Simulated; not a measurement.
Results of a calculation; reference values are marked as such.
Kinetic energies: the exact non-interacting value of the Kohn-Sham orbitals and orbital-free approximations, in hartree. Species: Ag+ [Kr] 4d10; Mo [Kr] 4d5 5s1; Zr28+ [Ne] 3s2. Level of theory: non-relativistic Kohn-Sham, PBE, spin-polarised, spherical densities, point nucleus (a radial shooting solver on a logarithmic mesh with Libxc functionals). Every spin shell is full or empty, so the densities are truly spherical. Functionals are evaluated on that one density, not self-consistently.

| functional | Ag+ | Mo | Zr28+ |
|---|---|---|---|
| exact | 5197.12 | 3975.27 | 2976.20 |
| Thomas-Fermi | 4917.2 | 3753.8 | 2779.2 |
| von Weizsacker | 2204.1 | 1750.8 | 1632.7 |
| TF + vW/9 | 5162.1 | 3948.4 | 2960.6 |
| LC94 | 5201.0 | 3978.4 | 2981.7 |
| APBEK | 5204.0 | 3981.0 | 2984.6 |
| revAPBEK | 5213.6 | 3988.8 | 2993.5 |
| Perdew 92 | 5162.6 | 3948.7 | 2960.9 |
| Pearson | 5148.7 | 3936.9 | 2937.3 |
| LKT | 6218.6 | 4792.0 | 3784.0 |
| DePristo-Kress | 5193.0 | 3973.0 | 2978.6 |

Timing: 3 timed runs behind this needed 0.1 to 0.2 s of wall time each, on one thread of Arm Neoverse V2. The hosts were shared with other jobs, which can slow a run.
